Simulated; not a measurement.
Input (HF/def2-TZVP):

Input:
```yaml
crystal:
  periodic: [false, false, false]
  atoms:
    - {symbol: Ta, position_ang: [-0.15800628, 0.32430224, 0.03407163]}
    - {symbol: O, position_ang: [0.21375173, 0.90171318, -1.53609472]}
    - {symbol: Cl, position_ang: [0.57790853, -1.81692759, 0.57656051]}
basis:
  gaussian:
    orbitals: def2-TZVP
hamiltonian:
  xc: {name: HF}
magnetization: {spin_polarized: true, initial_magnetization: 2}
relax: {f_tol: 0.003, max_steps: 100}
```

End of the output:

```
mean field evaluation 352: about -16078.4436 eV, gradient 7.1e-1 eV
mean field evaluation 384: about -16077.2828 eV, gradient 9.4e-1 eV
mean field evaluation 416: about -16078.4158 eV, gradient 1.6e0 eV
mean field evaluation 448: about -16075.7733 eV, gradient 1.7e0 eV
mean field evaluation 480: about -16062.9570 eV, gradient 6.5e1 eV
mean field evaluation 512: about -16071.7922 eV, gradient 6.8e0 eV
mean field evaluation 544: about -16078.4848 eV, gradient 1.2e-3 eV
mean field -16078.48483127 eV, -590.8734191608 hartree, gradient 7.6e-6 eV, S^2 2.038624; 6 other end points of the search recorded, 0 dependent functions left out
the calculation of the forces begins
reference -16078.48483127 eV, -590.8734191608 hartree; 20, 18 occupied and 88, 90 virtual orbitals, 866 factors
Total energy: -16078.48483127 eV, -590.8734191608 hartree
Atom 0 at    -0.120506     0.293089    -0.024874 Å, force    -0.000051    -0.000020     0.000150 eV/Å
Atom 1 at     0.181182     0.981530    -1.543489 Å, force     0.000036     0.000051    -0.000148 eV/Å
Atom 2 at     0.572978    -1.865531     0.642900 Å, force     0.000015    -0.000031    -0.000002 eV/Å
Dipole moment:    -0.335427     0.212759     0.601103 e Å
```

This is an excited triplet: at this geometry the singlet lies 0.05 eV lower at RI-MP2/CBS(def2-TZVPPD,def2-QZVPPD)+[CCSD(T)-MP2]/def2-TZVPPD.
